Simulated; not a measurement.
A nudged elastic band was laid between two geometries of F$_{2}$H$_{5}$NO$_{2}$Zr (11 atoms, charge 0, multiplicity 1).

These are results of RKS PBE-D4/def2-SVP, not measurements.

```yaml
movable_images: 5
climbing_image: yes
spring: 5.0 eV/Å²
optimiser: quadratic models (default)
start_path: through a guess of the saddle point
force_threshold: 0.05 eV/Å
iteration_limit: 60
end_points: relaxed
```

First end point:

```xyz
11
Properties=species:S:1:pos:R:3
Zr 0.078 -0.117 0.138
N -0.016 -0.029 2.238
H -0.896 0.179 2.726
H 0.742 0.357 2.819
F 1.755 0.441 -0.628
O -1.158 1.261 -0.398
H -1.840 1.858 -0.731
F -0.872 -1.666 -0.567
O 1.300 -2.010 1.043
H 0.798 -2.782 0.714
H 0.821 -1.727 1.876
```

Last end point:

```xyz
11
Properties=species:S:1:pos:R:3
Zr 0.260 -0.406 -0.063
N 0.390 0.074 2.349
H -0.350 0.702 2.687
H 1.291 0.489 2.623
F 1.920 0.612 0.005
O -1.394 0.635 -0.005
H -2.296 0.762 -0.329
F 0.285 -0.996 -1.909
O 0.211 -2.220 0.737
H 0.098 -3.071 0.282
H 0.294 -0.819 2.852
```

Which bonds break or form, and what moves?

Bonds broken: O9–H11. Bonds formed: N2–H11.

What energy profile does the band end with?

It converged. The highest image is number 1 of 0 to 6, 1.7 kcal/mol above the first end and 22.9 kcal/mol above the last; the last end lies 21.2 kcal/mol below the first. A vibrational analysis at the climbing image gives one clearly imaginary mode, 483i cm⁻¹: a first-order saddle point. The orbitals stay closed-shell, which can raise the energy where a bond breaks towards radicals; this wasn't checked here.

```json
{"image": "0", "path coordinate (Å)": "0.00", "energy (kcal/mol)": "0.0", "O9–H11 (Å)": "1.00", "N2–H11 (Å)": "1.93"}
{"image": "1", "path coordinate (Å)": "0.88", "energy (kcal/mol)": "1.7", "O9–H11 (Å)": "1.14", "N2–H11 (Å)": "1.42"}
{"image": "2", "path coordinate (Å)": "1.83", "energy (kcal/mol)": "-12.4", "O9–H11 (Å)": "1.81", "N2–H11 (Å)": "1.04"}
{"image": "3", "path coordinate (Å)": "2.77", "energy (kcal/mol)": "-17.1", "O9–H11 (Å)": "2.11", "N2–H11 (Å)": "1.03"}
{"image": "4", "path coordinate (Å)": "3.72", "energy (kcal/mol)": "-20.5", "O9–H11 (Å)": "2.42", "N2–H11 (Å)": "1.03"}
{"image": "5", "path coordinate (Å)": "4.66", "energy (kcal/mol)": "-21.2", "O9–H11 (Å)": "2.86", "N2–H11 (Å)": "1.03"}
{"image": "6", "path coordinate (Å)": "5.61", "energy (kcal/mol)": "-21.2", "O9–H11 (Å)": "2.54", "N2–H11 (Å)": "1.03"}
```

What is the geometry of the highest image?


```xyz
11
Properties=species:S:1:pos:R:3:forces:R:3
Zr 0.152 -0.224 0.003 0.00 0.00 0.00
N 0.046 -0.142 2.217 0.00 0.00 0.00
H -0.880 -0.130 2.665 0.00 0.00 0.00
H 0.617 0.555 2.715 0.00 0.00 0.00
F 1.798 0.419 -0.751 0.00 0.00 0.00
O -1.067 1.239 -0.311 0.00 0.00 0.00
H -1.789 1.877 -0.376 0.00 0.00 0.00
F -0.815 -1.607 -0.940 0.00 0.00 0.00
O 1.140 -1.960 1.076 0.01 -0.01 -0.01
H 0.827 -2.879 0.992 0.00 0.00 0.00
H 0.680 -1.382 1.939 0.00 0.01 0.01
```

What are the harmonic wavenumbers there?

483i, 65, 128, 140, 166, 185, 193, 245, 321, 364, 374, 398, 535, 538, 594, 624, 666, 674, 707, 879, 1408, 1482, 1823, 3421, 3507, 3750, 3867 cm⁻¹.

The run took 3.3 min on 4 threads of Arm Neoverse V1 (shared host), peak memory 0.19 GiB.
